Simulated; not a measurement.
Results of a calculation; reference values are marked as such.
Isoelectronic series with 63 electrons, all held in the configuration [Kr] 4d10 4f14 5s2 5p1, which need not be the ground one along the series. Code: a radial shooting solver on a logarithmic mesh with Libxc functionals. Model: scalar-relativistic Kohn-Sham, PBE, spin-unpolarised, spherical densities, finite nucleus; Fermi nuclear charge, rms radius of each element as measured or else 0.836 A^(1/3) + 0.57 fm. Total energies (hartree) and mean radii <r> (bohr):

[
 {"ion": "Tl18+", "E (hartree)": "-20123.9445", "5p": "0.8741", "5s": "0.8036", "4f": "0.4487", "4d": "0.4348"},
 {"ion": "Rn23+", "E (hartree)": "-23337.6578", "5p": "0.7656", "5s": "0.7068", "4f": "0.3918", "4d": "0.3927"},
 {"ion": "Pa28+", "E (hartree)": "-26855.4578", "5p": "0.6817", "5s": "0.6296", "4f": "0.3491", "4d": "0.3577"},
 {"ion": "Cm33+", "E (hartree)": "-30697.4575", "5p": "0.6145", "5s": "0.5663", "4f": "0.3155", "4d": "0.3283"},
 {"ion": "Md38+", "E (hartree)": "-34890.1744", "5p": "0.5593", "5s": "0.5131", "4f": "0.2882", "4d": "0.3032"},
 {"ion": "Sg43+", "E (hartree)": "-39465.9964", "5p": "0.5129", "5s": "0.4674", "4f": "0.2655", "4d": "0.2815"},
 {"ion": "Rg48+", "E (hartree)": "-44465.7893", "5p": "0.4733", "5s": "0.4276", "4f": "0.2462", "4d": "0.2626"},
 {"ion": "Lv53+", "E (hartree)": "-49942.9148", "5p": "0.4390", "5s": "0.3922", "4f": "0.2296", "4d": "0.2460"}
]

Cost: 8 timed runs behind this took 0.16 to 5.4 s of wall time each (median 0.17 s), on one thread of Arm Neoverse N1. The hosts were shared with other jobs, which can slow a run.
